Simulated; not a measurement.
Values are calculated unless marked as measured or tabulated.
Fl, 114 electrons, occupied as [Rn] 5f13 6d10 7s2 7p3 (a chosen configuration; the ground configuration is not known). Level of theory: scalar-relativistic Kohn-Sham, BLYP, spin-unpolarised, spherical densities, finite nucleus; Fermi nuclear charge, rms radius 6.1 fm (estimated from 0.836 A^(1/3) + 0.57 fm) (a radial shooting solver on a logarithmic mesh with Libxc functionals).

Normalised radial functions P(r) = r R(r), r in bohr:

```
   r/bohr * 5d, o 6s, + 7s (the largest magnitude, 1.48, reaches the edge; | marks zero, & curves that meet)
0.0007114                             *+ o
0.0009876                             *+ o
  0.00136                             *+ o
 0.001873                             *+  o
 0.002579                             * + o
 0.003552                             *+  o
 0.004931                             *+ o
 0.006791                             *+o
 0.009352                             &
  0.01288                           o+|*
  0.01788                         o + | *
  0.02462                        o  + |   *
   0.0339                         o  +|      *
  0.04669                             |&         *
   0.0643                             |  +   o    *
  0.08926                             | +   o  *
   0.1229                          o*+|
   0.1693              *    o     +   |
   0.2331              *            o+|
   0.3236                             |   *+       o
   0.4457                             | +     o                *
   0.6137               o       +     |                          *
   0.8452     o                 +     |             *
    1.164              o              |   *+
    1.616                        o    |*            +
    2.225                            o*             +
    3.064                             &      +
     4.22                             &  +
    5.858                             &
    8.067                             &
    11.11                             &
```

5d: eigenvalue -322.46 eV, 2 radial nodes at r = 0.117, 0.305 bohr, <r> = 0.570 bohr, 90 % of the charge inside 0.819 bohr. 6s: eigenvalue -171.36 eV, 5 radial nodes at r = 0.00966, 0.0430, 0.113, 0.245, 0.506 bohr, <r> = 0.875 bohr, 90 % of the charge inside 1.23 bohr. 7s: eigenvalue -17.840 eV, 6 radial nodes at r = 0.00965, 0.0430, 0.112, 0.242, 0.488, 1.03 bohr, <r> = 2.09 bohr, 90 % of the charge inside 3.01 bohr.

Run time: the run behind this took 0.19 s on one thread (processor not recorded).
